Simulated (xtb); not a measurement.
The xtb input:
```
$ xtb mol.xyz --gfn 1 --chrg 0 --uhf 1 --json

# file mol.xyz
16

C     -1.93226118    -0.87877838    -1.08309144
C     -1.16615806    -0.14511909    -0.07081910
C     -1.75632854     1.22564485     0.26526519
O      0.19073755     0.01307569    -0.54660046
C      1.17683098    -0.11673203     0.33964215
C      2.51978152     0.05901122    -0.32114520
O      1.00976696    -0.36191531     1.50618197
H     -1.44871035    -1.62616847    -1.67889592
H     -2.96093549    -0.64248765    -1.26083837
H     -1.08549622    -0.72327435     0.87341570
H     -1.76997595     1.85092644    -0.62406514
H     -2.77012522     1.10472935     0.63505391
H     -1.15615889     1.71025297     1.03154598
H      2.90572232    -0.92450228    -0.58295465
H      2.41993657     0.65210946    -1.22451736
H      3.21051858     0.52497187     0.37549431
```

Question: Estimate the dipole moment that xtb with GFN1-xTB returns for this input.

Answer: 2.19 D

Question: Estimate the total energy that GFN1-xTB returns for this input.

Answer: -24.7661 Eh

Question: Give the Mulliken partial charges in atom order at the level GFN1-xTB.

Answer: C1 -0.12, C2 0.24, C3 -0.10, O4 -0.42, C5 0.59, C6 -0.12, O7 -0.53, H8 0.05, H9 0.04, H10 0.07, H11 0.04, H12 0.04, H13 0.05, H14 0.07, H15 0.06, H16 0.06
